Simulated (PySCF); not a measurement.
A PySCF script (with the pyscf-properties extension) for the NMR shieldings of SMILES F[SiH]([SiH2][C@@H](OCC)C)F, C4H12F2OSi2, on a GFN2-xTB geometry:

```python
import basis_set_exchange as bse
import numpy as np
from pyscf import gto, dft
from pyscf.prop import nmr

atoms = """
C    -1.896850    1.842336    0.414341
C    -1.640968    0.343993    0.433298
O    -0.374685    0.099438   -0.139462
C     0.200402   -1.183985    0.104400
C    -0.471284   -2.295053   -0.690422
Si    2.022833   -0.820927   -0.380020
Si    2.066189    1.444737   -0.027186
F     3.596914    1.951452   -0.063822
F     1.713709    1.817956    1.496205
H    -1.888272    2.205647   -0.609531
H    -2.861779    2.060751    0.863320
H    -1.116757    2.352744    0.972354
H    -1.654710   -0.030396    1.468163
H    -2.422169   -0.182977   -0.133624
H     0.107375   -1.414934    1.177551
H    -1.490980   -2.474827   -0.352079
H    -0.496063   -2.031210   -1.744868
H     0.096738   -3.214224   -0.574792
H     2.225962   -1.184467   -1.790757
H     2.916648   -1.708613    0.385341
H     1.358826    2.439499   -0.808880
"""
names = dict.fromkeys(["C", "O", "Si", "F", "H"], "pcSseg-1")
basis = {el: gto.basis.parse(bse.get_basis(n, elements=[el], fmt="nwchem")) for el, n in names.items()}
mol = gto.M(atom=atoms, basis=basis, charge=0, verbose=0)
mf = dft.RKS(mol, xc="PBE0")
mf.grids.level = 2
mf.grids.alignment = dft.numint.BLKSIZE   # the property module wants whole blocks of grid points
mf.conv_tol = 1e-9
mf.kernel()

calc = nmr.RKS(mf)   # GIAO
C = mf.mo_coeff
Co = C[:, mf.mo_occ > 0]
resp = mf.gen_response(singlet=True, hermi=2)
def vind(x):   # induced exchange potential for any number of trial vectors
    d = np.einsum("pi,xij,qj->xpq", C, 2 * x.reshape(-1, C.shape[1], Co.shape[1]), Co, optimize=True)
    return np.einsum("xpq,pi,qj->xij", resp(d - d.transpose(0, 2, 1)), C, Co, optimize=True).ravel()
mo1, _ = nmr.rhf.solve_mo1(calc, with_cphf=vind)
sigma = calc.kernel(mo1)
for i, s in enumerate(sigma):   # ppm
    w = np.linalg.eigvalsh((s + s.T) / 2)
    print("%2d %-2s iso %8.1f  s11 %8.1f  s22 %8.1f  s33 %8.1f" % (i, mol.atom_pure_symbol(i), w.mean(), *w))
```

Question: What does it print?

Answer: 
```
 0 C  iso    169.1  s11    153.8  s22    168.7  s33    184.9
 1 C  iso    115.3  s11     75.6  s22    103.4  s33    167.1
 2 O  iso    257.8  s11    221.0  s22    263.1  s33    289.4
 3 C  iso    114.0  s11     81.8  s22     87.5  s33    172.6
 4 C  iso    167.4  s11    150.2  s22    167.2  s33    184.6
 5 Si iso    404.8  s11    344.3  s22    385.2  s33    484.9
 6 Si iso    338.5  s11    297.3  s22    313.6  s33    404.6
 7 F  iso    314.1  s11    224.4  s22    326.1  s33    391.7
 8 F  iso    342.3  s11    255.0  s22    359.7  s33    412.1
 9 H  iso     30.4  s11     26.7  s22     28.6  s33     35.8
10 H  iso     30.7  s11     26.4  s22     27.5  s33     38.1
11 H  iso     30.0  s11     25.4  s22     29.9  s33     34.8
12 H  iso     28.5  s11     24.8  s22     28.0  s33     32.9
13 H  iso     27.5  s11     22.0  s22     28.1  s33     32.5
14 H  iso     28.1  s11     25.2  s22     28.1  s33     30.8
15 H  iso     29.7  s11     24.8  s22     28.6  s33     35.8
16 H  iso     30.5  s11     27.0  s22     28.8  s33     35.8
17 H  iso     30.6  s11     26.3  s22     28.5  s33     37.2
18 H  iso     27.8  s11     24.7  s22     26.9  s33     32.0
19 H  iso     27.4  s11     24.1  s22     25.4  s33     32.8
20 H  iso     26.2  s11     22.2  s22     25.5  s33     31.0
```

These numbers come from an equivalent density-fitted implementation of the same equations, which agrees with the script to about 0.01 ppm for H and up to a few tenths of a ppm for heavy atoms, so last digits may differ.

Question: Turn these shieldings into chemical shifts. δ = σ(ref) − σ, references computed at the same level: TMS for $^{13}$C (186.93 ppm), $^{29}$Si (349.16 ppm), $^{1}$H (31.72 ppm); $^{17}$O (336.08 ppm) vs H2O; $^{19}$F (170.95 ppm) vs CFCl3.

Answer: Averaging equivalent atoms: C 3: 72.9; C 1: 71.6; C 4: 19.6; C 0: 17.8; O 2: 78.3; Si 6: 10.7; Si 5: -55.6; F 7: -143.1; F 8: -171.3; H 20: 5.51; H 19: 4.28; H 13: 4.18; H 18: 3.87; H 14: 3.66; H 12: 3.17; H 15/16/17: 1.42; H 9/10/11: 1.37 ppm. Unscaled 19F shifts against computed CFCl3 carry errors that often reach 10 to 50 ppm. Experimental scales use liquid or dissolved standards, which lie at an offset from isolated H2O (liquid H2O: subtract about 36 ppm).

Size and cost of the density-fitted run: 227 basis functions, 61 s wall time on 1 thread of an Arm Neoverse V2, shared host; peak memory 1.1 GiB.
